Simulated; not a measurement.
The numbers below are computed, except where a source is named.
All-electron atom: neutral neptunium in [Rn] 5f4 6d1 7s2 (the NIST ground configuration). Code: a radial shooting solver on a logarithmic mesh with Libxc functionals. Model: Dirac Kohn-Sham, LDA (Slater exchange, Perdew-Wang correlation), spin-unpolarised, spherical densities, finite nucleus; open shells fill j = l - 1/2 first; Fermi nuclear charge, rms radius 5.7436 fm.

Spin-orbit splittings of the eigenvalues, e(l+1/2) - e(l-1/2), with zeta = 2 splitting/(2l+1) and mean radii in bohr:

shell,occ.,splitting (eV),zeta (eV),<r> j=l-1/2,<r> j=l+1/2
2p,6,4034,2690,0.04496,0.05532
3p,6,932.0,621.3,0.1360,0.1546
3d,10,188.2,75.28,0.1332,0.1387
4p,6,244.6,163.1,0.3127,0.3496
4d,10,44.86,17.95,0.3458,0.3568
4f,14,11.80,3.373,0.3449,0.3503
5p,6,59.03,39.36,0.6785,0.7583
5d,10,8.774,3.510,0.8469,0.8751
5f,4,0.9544,0.2727,1.404,1.457
6p,6,9.617,6.411,1.611,1.860
6d,1,0.5090,0.2036,3.132,3.369

Cost: the run behind this took 0.19 s of wall time on one thread (processor not recorded).
